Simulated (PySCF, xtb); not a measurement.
C₂H₆O₂, SMILES OCCO. The values are those of a single conformer.

Harmonic wavenumbers (cm⁻¹) from xtb with GFN2-xTB at its own minimum, in rising order: 119, 282, 308, 446, 492, 878, 909, 1052, 1075, 1125, 1145, 1217, 1240, 1314, 1339, 1366, 1461, 1472, 2881, 2896, 2913, 2991, 3524, 3577.

What does PBE-D3(BJ)/def2-SVP (PySCF) give at its own minimum? (The exact figures need the calculation; the answer reports its results.)

177, 271, 327, 505, 531, 863, 885, 1047, 1060, 1105, 1150, 1216, 1248, 1333, 1374, 1401, 1430, 1440, 2884, 2904, 2957, 3016, 3635, 3740. Paired by order, the mean absolute difference is 33 cm⁻¹ and the zero-point energies are 51.5 and 52.2 kcal/mol.
